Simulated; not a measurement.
Saddle point of CH4BCl2F, singlet (BCl₂F ([F][B]([Cl])[Cl]) + CH₄ → CH₃BCl₂ ([CH3][B]([Cl])[Cl]) + HF; bonds formed: B1–C6, F2–H5; bonds broken: B1–F2, H5–C6), PBE0-D4/def2-TZVP structure:

B1  (0.059, 0.648, -0.523)
F2  (1.414, -0.020, -1.052)
Cl3  (-1.125, 0.652, -1.850)
Cl4  (0.466, 2.198, 0.251)
H5  (0.845, -0.565, -0.211)
C6  (-0.270, -0.589, 0.630)
H7  (-1.162, -0.073, 0.990)
H8  (0.379, -0.692, 1.505)
H9  (-0.607, -1.560, 0.260)
(Å)

Energies are electronic, without zero-point energy. Barriers and step energies count from the start structure reached by relaxing down the imaginary mode; all methods use the PBE0-D4 structures, on which another method's saddle can fall below an end. Basis: def2-TZVPP, with def2-QZVPP for the basis limit; cores frozen in the correlated methods. B3LYP uses VWN-RPA correlation. Extrapolation: Hartree–Fock as exp(−7.88 √X), correlation as X^−2.97.

```tsv
method	barrier (eV)	step energy (eV)
SPW92	1.763	1.041
PBE-D4	2.236	1.121
BLYP-D4	?	1.221
r2SCAN-D4	2.413	1.234
B97M-V	2.673	1.293
PBE0-D4	2.389	1.135
B3LYP-D4	2.671	1.231
r2SCAN0-D4	2.505	1.215
BHLYP-D4	?	1.268
CAM-B3LYP-D4	2.639	1.256
wB97X-V	2.537	1.212
wB97M-V	?	1.208
B2PLYP	2.694	1.242
PBE-QIDH	2.495	1.159
RPA on PBE	2.647	1.238
HF	3.555	1.422
MP2	2.505	1.167
CCSD	2.774	1.226
CCSD(T)	2.636	1.202
```

Problem. Fill in the withheld barriers. (To be estimated.)

Solution. Computed: BLYP-D4 2.577; wB97M-V 2.512; BHLYP-D4 2.877 eV. Each is the energy of the saddle less that of the start structure, by the same method.

For comparison, the barrier by CCSD(T) at an estimated basis limit (MP2 extrapolated from triple and quadruple zeta, plus CCSD(T) − MP2 in triple zeta) is 2.599 eV.

T1 diagnostic: at most 0.011.

Labels in which every atom is bracketed show which atoms are joined, not bond orders.

For scale, one of the runs: CCSD(T)/def2-TZVPP, 233 basis functions (an equivalent command: `dft run in.yaml --threads 4`). Hardware: 4 CPU threads, shared host. Wall time 28 s; peak host memory 4.4 GiB.
